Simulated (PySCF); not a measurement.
Cost against size for one kind of job: GIAO PBE0/pcSseg-1 NMR shielding, non-relativistic, gas phase (PySCF 2.14.0, density-fitted response routines); work: shieldings, ring-centre shieldings, charges and field gradients. Hardware: Arm Neoverse N1, one thread, no GPU (shared host). Other jobs ran on the host; a repeat could differ by tens of per cent or more. Peak memory is the resident size of the whole Python process, interpreter and libraries included.

```
               species (SMILES)  atoms  electrons  basis functions  SCF cycles  wall time  peak memory
[NH3+][Ga-]([Cl])([Cl])[CH]1CC1     15         98              197          11       68 s     0.83 GiB
       CO[C@@H]1C=C(F)[SiH2]OC1     18         78              205          14          ?            ?
     C#C[C@@H]1CS[Si@@H](O)C1=C     17         82              207          15       81 s     0.93 GiB
     CO[C@@H]1O[C@H](OC)[GeH2]1     18         90              210          12          ?            ?
     C[C@@H]1OCO[C@H]1[O][GeH3]     18         90              210          12       77 s      1.0 GiB
      C[O][Ge]1([CH3])[O]CC[O]1     18         90              210          12       76 s     0.95 GiB
             CN(C)[SiH2]C1CCCC1     26         80              245          14          ?            ?
```

Question: Estimate the withheld figures.

Answer: `CO[C@@H]1C=C(F)[SiH2]OC1`: 70 s, 0.90 GiB; `CO[C@@H]1O[C@H](OC)[GeH2]1`: 77 s, 0.87 GiB; `CN(C)[SiH2]C1CCCC1`: 1.9 min, 1.2 GiB.

Question: Which species took longest, and how many times the shortest run?

Answer: `CN(C)[SiH2]C1CCCC1`, at 1.9 min: about 1.7 times the shortest (68 s).
